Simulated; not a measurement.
Species: Cf37+. Configuration: [Kr] 4d10 4f14 5s1. Calculated with a radial shooting solver on a logarithmic mesh with Libxc functionals: Dirac Kohn-Sham, PBE, spin-unpolarised, spherical densities, finite nucleus; Fermi nuclear charge, rms radius 5.84 fm (estimated from 0.836 A^(1/3) + 0.57 fm).

Spin-orbit splittings of the eigenvalues, e(l+1/2) - e(l-1/2), with zeta = 2 splitting/(2l+1) and mean radii in bohr:

| shell | occ. | splitting (eV) | zeta (eV) | <r> j=l-1/2 | <r> j=l+1/2 |
|---|---|---|---|---|---|
| 2p | 6 | 5272 | 3514 | 0.04098 | 0.05205 |
| 3p | 6 | 1240 | 826.7 | 0.1247 | 0.1444 |
| 3d | 10 | 242.7 | 97.09 | 0.1239 | 0.1296 |
| 4p | 6 | 342.9 | 228.6 | 0.2823 | 0.3182 |
| 4d | 10 | 62.91 | 25.17 | 0.3106 | 0.3206 |
| 4f | 14 | 17.89 | 5.111 | 0.2999 | 0.3045 |

Run time: the run behind this took 0.11 s (wall time) on one thread (processor not recorded).
